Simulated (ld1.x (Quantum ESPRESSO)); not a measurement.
**Logarithmic derivatives: aluminium (Al), PAW**

| Item | Value |
| --- | --- |
| Element | aluminium |
| Generator | ld1.x (Quantum ESPRESSO) 7.5 |
| Type | PAW |
| Functional | PW91 |
| Relativity | scalar-relativistic |
| Frozen core | [He] |
| Valence charge | 11 |
| Reference configuration | 2s2 2p6 3s2 3p0 (charge +1) |
| Partial waves | 2s (bound): rcut 0.95, rcutus 1.05 bohr; 3s (bound): rcut 0.95, rcutus 1.05 bohr; 2p (bound): rcut 0.90, rcutus 1.10 bohr; 3p (bound, empty): rcut 0.90, rcutus 1.10 bohr; 3d channel at -0.05 Ry: rcut 1.00, rcutus 1.20 bohr; 3d channel at 2.15 Ry: rcut 1.00, rcutus 1.20 bohr |
| Local potential | all-electron potential smoothed inside 1.00 bohr (lloc = -2) |
| Core correction | a·sin(br)/r model core, default radius (core density twice the valence density) |
| Augmentation charge | PSQ, radius 0.90 bohr |

The phase is arctan(r·u′/u) with u = r·R(r), unwrapped; energies in Ry, scanned from -11 to 5 Ry. A pole is an energy at which the radial function vanishes at the test radius. The pseudo phase is shifted by a multiple of π to meet the all-electron one at the reference energy, and phase errors are pseudo minus all-electron; the curves can meet again beyond the range given. Levels narrower than the energy grid can be missing from the lists of poles.

```tsv
channel	radius (bohr)	reference energy (Ry)	poles, all-electron	poles, pseudo	unbroken range about the reference energy with phases within 0.05 rad	phase error 1 Ry above the reference energy (rad)
s	1.30	-1.09	-7.98	-7.97	the whole range	-0.000
p	1.30	-0.67	-5.14	-5.14	the whole range	+0.000
d	1.30	-0.05	none	none	the whole range	+0.000
```

Phases in the p channel:

```csv
E (Ry),all-electron,pseudo
-11.00,1.294,1.294
-10.76,1.289,1.289
-10.52,1.283,1.283
-10.28,1.276,1.277
-10.04,1.270,1.270
-9.80,1.262,1.262
-9.56,1.254,1.254
-9.32,1.245,1.245
-9.08,1.234,1.234
-8.84,1.222,1.222
-8.60,1.209,1.209
-8.36,1.193,1.193
-8.12,1.174,1.174
-7.88,1.150,1.150
-7.64,1.120,1.120
-7.40,1.080,1.080
-7.16,1.024,1.024
-6.92,0.940,0.940
-6.68,0.797,0.797
-6.44,0.520,0.520
-6.20,-0.059,-0.059
-5.96,-0.799,-0.799
-5.72,-1.223,-1.222
-5.48,-1.426,-1.426
-5.24,-1.538,-1.538
-5.00,-1.609,-1.609
-4.76,-1.659,-1.659
-4.52,-1.697,-1.697
-4.28,-1.727,-1.727
-4.04,-1.752,-1.752
-3.80,-1.773,-1.773
-3.56,-1.793,-1.793
-3.32,-1.811,-1.811
-3.08,-1.828,-1.828
-2.84,-1.844,-1.844
-2.60,-1.860,-1.860
-2.36,-1.875,-1.875
-2.12,-1.891,-1.891
-1.88,-1.908,-1.908
-1.64,-1.925,-1.924
-1.40,-1.942,-1.942
-1.16,-1.960,-1.960
-0.92,-1.980,-1.980
-0.68,-2.001,-2.001
-0.44,-2.023,-2.023
-0.20,-2.047,-2.047
0.04,-2.074,-2.074
0.28,-2.104,-2.104
0.52,-2.136,-2.136
0.76,-2.172,-2.172
1.00,-2.213,-2.213
1.24,-2.260,-2.260
1.48,-2.312,-2.312
1.72,-2.373,-2.373
1.96,-2.442,-2.442
2.20,-2.522,-2.522
2.44,-2.615,-2.614
2.68,-2.720,-2.719
2.92,-2.840,-2.838
3.16,-2.972,-2.970
3.40,-3.114,-3.112
3.64,-3.262,-3.259
3.88,-3.408,-3.406
4.12,-3.548,-3.545
4.36,-3.678,-3.674
4.60,-3.793,-3.790
4.84,-3.895,-3.892
```

The run behind this took 1.5 s of wall time on one thread (processor not recorded).
